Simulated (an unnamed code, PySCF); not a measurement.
Energy difference R1 + R2 → P1, each structure at its B3LYP-D3(BJ)/def2-TZVP stationary point, reached from a drawn start (curvature not checked).
R1: H2O (SMILES O), charge 0, multiplicity 1.
R2, H4MoO5 (SMILES O.[O]=[Mo](=[O])([OH])[OH]) (charge 0, multiplicity 1):
```xyz
10

Mo     0.3854    -1.0642     0.0768
O      1.1870     0.1433     0.9681
O      1.5091    -2.0719    -0.6836
O     -0.6412    -0.1930    -1.2064
O     -0.7080    -2.0724     1.2327
H     -0.7477     0.7772    -1.0548
H     -0.7408    -3.0352     1.2302
O     -0.4287     2.3454    -0.2364
H     -0.0688     3.0939    -0.7234
H      0.2538     2.0768     0.3970
```
P1, H6MoO6 (SMILES O.O.[O]=[Mo](=[O])([OH])[OH]) (charge 0, multiplicity 1):
```xyz
13

Mo    -0.3859     0.3052     0.5083
O      0.1654     1.3419     1.7353
O      0.9175    -0.1490    -0.5044
O     -1.8912     0.9569    -0.4184
O     -0.9512    -1.2744     1.2941
H     -1.8196     1.8218    -0.8426
H     -0.5979    -2.0971     0.8756
O      0.3099     2.6689    -0.7550
H      1.0656     2.3185    -1.2429
H      0.6719     3.0422     0.0593
O      0.4563    -3.0335    -0.2330
H      1.1233    -3.6233     0.1332
H      0.9359    -2.2783    -0.6095
```

P less R. No zero-point or thermal terms; no spin–orbit coupling. One arrangement of each flexible species, with no search for the lowest. No counterpoise correction.

Frozen-core correlation throughout. CBS: X⁻³ extrapolation of the correlation energy, Hartree–Fock from the larger set.

Codes used: unnamed code (Gaussian orbitals); PySCF for the D3/D4 terms. All values are computed, each at the level named. Elements past Kr take the def2 small-core potentials, without spin–orbit coupling.

PBE/def2-TZVPPD gives -6.24 kcal/mol for the reaction energy.

Task: Predict the shift from PBE, with its sign, for: PBE-D3(BJ)/def2-TZVPPD, r2SCAN/def2-TZVPPD, B3LYP/def2-TZVPPD, wB97M-V/def2-TZVPPD, B2PLYP/def2-TZVPPD, MP2/CBS(def2-TZVPPD, def2-QZVPPD), MP2/CBS(def2-TZVPPD, def2-QZVPPD) + ΔCCSD(T)/def2-SVPD.

Result: PBE-D3(BJ)/def2-TZVPPD -1.77; r2SCAN/def2-TZVPPD -2.66; B3LYP/def2-TZVPPD 1.44; wB97M-V/def2-TZVPPD -1.80; B2PLYP/def2-TZVPPD 0.64; MP2/CBS(def2-TZVPPD, def2-QZVPPD) -0.06; MP2/CBS(def2-TZVPPD, def2-QZVPPD) + ΔCCSD(T)/def2-SVPD -1.40 kcal/mol. 2 of 7 lie above PBE; the widest gap is to r2SCAN/def2-TZVPPD.

The unnamed code is a program for electronic structure.
